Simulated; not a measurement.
The fluorine ion F3+, 6 electrons, occupied as [He] 2s2 2p1 3s1 (not the ground configuration). All-electron calculation, scalar-relativistic Kohn-Sham, PBE, spin-polarised, spherical densities, point nucleus; open shells are filled with parallel spins first. Program: a radial shooting solver on a logarithmic mesh with Libxc functionals.

Local quantities along the radius. ELF = 1/(1 + alpha^2) is the electron localisation function; alpha = (tau - tau_W)/tau_unif compares the Pauli kinetic energy density with that of the uniform gas (summed over spins). tau is taken from the large components.

```
   r/bohr * ELF (the largest magnitude, 1, reaches the edge; | marks zero)
 0.009822 |                                                      *
  0.01107 |                                                      *
  0.01239 |                                                      *
  0.01385 |                                                      *
  0.01562 |                                                      *
  0.01747 |                                                      *
  0.01954 |                                                      *
  0.02186 |                                                      *
  0.02465 |                                                      *
  0.02757 |                                                      *
  0.03083 |                                                      *
  0.03477 |                                                      *
  0.03889 |                                                      *
  0.04349 |                                                      *
  0.04865 |                                                      *
  0.05485 |                                                      *
  0.06135 |                                                      *
  0.06862 |                                                      *
  0.07737 |                                                      *
  0.08654 |                                                      *
   0.0968 |                                                      *
   0.1083 |                                                      *
   0.1221 |                                                      *
   0.1365 |                                                      *
   0.1527 |                                                      *
   0.1722 |                                                     *
   0.1926 |                                                  *
   0.2154 |                                           *
    0.241 |                             *
   0.2717 |              *
   0.3039 |      *
   0.3399 |   *
   0.3832 |    *
   0.4286 |        *
   0.4794 |                  *
   0.5363 |                                 *
   0.6046 |                                           *
   0.6763 |                                                *
   0.7564 |                                                 *
   0.8529 |                                                *
    0.954 |                                            *
    1.067 |                                *
    1.193 |               *
    1.346 |     *
    1.505 |   *
    1.684 |      *
    1.898 |                     *
    2.123 |                                           *
    2.375 |                                                    *
    2.656 |                                                      *
    2.995 |                                                      *
     3.35 |                                                      *
    3.747 |                                                      *
    4.224 |                                                      *
    4.725 |                                                      *
    5.285 |                                                      *
    5.911 |                                                      *
    6.665 |                                                      *
```

On this mesh the ELF has minima near r = 0.34, 1.5 bohr, which separate the shells, and maxima near 0.76 (0.91).

Time and hardware: the run behind this took 0.09 s (wall time) on one thread (processor not recorded).
